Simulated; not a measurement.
Results of a calculation; reference values are marked as such.
U49+, 43 electrons, occupied as [Kr] 4d7.

Code: a radial shooting solver on a logarithmic mesh with Libxc functionals. Model: scalar-relativistic Kohn-Sham, exchange-only LDA, spin-polarised, spherical densities, point nucleus; open shells are filled with parallel spins first (spin-orbit coupling, left out, can overturn this in heavy ions).

Energy parts (hartree):
| part | energy |
|---|---|
| total | -26291.6619 |
| kinetic | 31246.0119 |
| electron-nucleus | -62697.0915 |
| Hartree | 5512.0539 |
| exchange | -352.6362 |

Orbitals (lengths in bohr, moments of r in powers of bohr; <r^-3> diverges for s and p1/2):
orbital  occ.  eigenvalue (hartree)  <r^-3>       <r^4>
1s up       1             -4352.165       -   1.955e-07
1s down     1             -4352.157       -   1.955e-07
2s up       1             -885.6790       -  0.00002675
2s down     1             -885.5202       -  0.00002675
2p up       3             -750.5729   47510  0.00002438
2p down     3             -750.4329   47520  0.00002438
3s up       1             -287.7568       -   0.0009094
3s down     1             -287.6476       -   0.0009082
3p up       3             -250.0661   11790    0.001068
3p down     3             -249.9489   11790    0.001066
3d up       5             -218.1373    1310   0.0008066
3d down     5             -217.9889    1310   0.0008053
4s up       1             -128.6287       -     0.01400
4s down     1             -128.2728       -     0.01402
4p up       3             -115.0432    3831     0.01754
4p down     3             -114.6939    3826     0.01758
4d up       5             -102.4463   417.1     0.01833
4d down     2             -102.0948   416.8     0.01838

The highest occupied level is 4d down at -2778.1 eV. Spin moment in Bohr magnetons: 3. For comparison, the ionisation energy in NIST's Atomic Spectra Database is 2794 eV (theoretical). In exact Kohn-Sham theory the highest level is minus the ionisation energy; the functional's error, spin-orbit coupling or QED terms that a run lacks, the filling of open shells and the uncertainty of a tabulated value can all part the two. The density falls to 0.001 e/bohr^3 at r = 0.88 bohr.

The calculation behind this needed 0.31 s (wall time) on one thread (processor not recorded).
